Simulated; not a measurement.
CH$_{6}$BClOSi, SMILES `CB(Cl)O[SiH3]`, 11 atoms. The species carries charge 0 and has multiplicity 1. All runs use 4 threads of a server CPU on a shared host. Correlated methods freeze the cores.

(1) How many basis functions does each run have, and how long does it take? RKS B97M-V/def2-TZVPP energy; RHF-CCSD(T)/def2-TZVPP energy; RKS ωB97M-V/def2-QZVPP energy; RKS PBE0-D4/def2-TZVP relaxation (14 steps); RKS SPW92/def2-TZVPP energy; RKS B3LYP-D4/def2-TZVPP energy and forces; RHF-CCSD(T)/def2-SVP energy; RKS PBE0-D4/def2-SVP energy; RKS PBE0-D4/def2-TZVP frequencies; RKS PBE-D4/def2-TZVPP energy and forces; RKS PBE0-D4/def2-QZVPP energy; RHF-MP2/def2-QZVPP energy. (An estimate is asked.)

Answers

(1) The program gave: Other jobs shared the machine, so times are rough.

```tsv
level	job	functions	wall time	peak host memory (GiB)
RKS PBE0-D4/def2-SVP	energy	108	1.1 s	0.25
RKS SPW92/def2-TZVPP	energy	261	1.6 s	0.35
RKS PBE-D4/def2-TZVPP	energy and forces	261	2.9 s	0.36
RKS B3LYP-D4/def2-TZVPP	energy and forces	261	5.5 s	0.77
RHF-CCSD(T)/def2-SVP	energy	108	6 s	0.48
RKS PBE0-D4/def2-QZVPP	energy	491	9.5 s	1.9
RKS B97M-V/def2-TZVPP	energy	261	11 s	0.45
RKS ωB97M-V/def2-QZVPP	energy	491	24 s	2.2
RHF-MP2/def2-QZVPP	energy	491	31 s	3
RKS PBE0-D4/def2-TZVP	relaxation (14 steps)	203	55 s	0.55
RKS PBE0-D4/def2-TZVP	frequencies	203	2.5 min	0.55
RHF-CCSD(T)/def2-TZVPP	energy	261	2.9 min	6
```

B3LYP here is the variant with VWN-RPA as its local correlation; programs differ in this.
